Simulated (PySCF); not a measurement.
Correlation energy of Rn⁵⁸⁺ (radon, charge +58)

Starting occupation: [Ar] 3d10. All numbers are calculated (PySCF 2.14, X2C-1e with screened-nucleus spin-orbit coupling, Gaussian nucleus, in an uncontracted even-tempered set (17 s from 6.1 bohr⁻², ratio 2.6; 15 p from 8 bohr⁻², ratio 2.6; 10 d from 8 bohr⁻², ratio 2.6; 5 f from 8.2 bohr⁻², ratio 2.8)). Frozen: [Ar]; 10 electrons correlated; the 96 highest virtual spinors left out.

MP2 pair energies summed by pair of shells (mhartree):

| pair | energy | share (%) |
| --- | --- | --- |
| 3d3/2-3d5/2 | -190.43 | 49.6 |
| 3d5/2-3d5/2 | -135.00 | 35.2 |
| 3d3/2-3d3/2 | -58.48 | 15.2 |

Total MP2 correlation energy: -383.91 mhartree.

The virtual space was cut to 70 spinors, which keep -379.46 of the -383.91 mhartree of MP2 correlation.

```csv
level,correlation energy (mhartree)
CCSD,-376.53
(T),-0.10
CCSD(T),-376.63
```

Diagnostics: T1 = 3.5e-05, largest double amplitude 0.003.

Cost of the coupled-cluster step: 64 s of wall time on 1 thread of Neoverse-V2 (shared host), for 10 occupied and 70 virtual spinors.

At this charge the one-electron X2C treatment keeps the bare 1/r₁₂, with no two-electron picture change or Breit term. The effect here is smaller than on the frozen 1s shell.
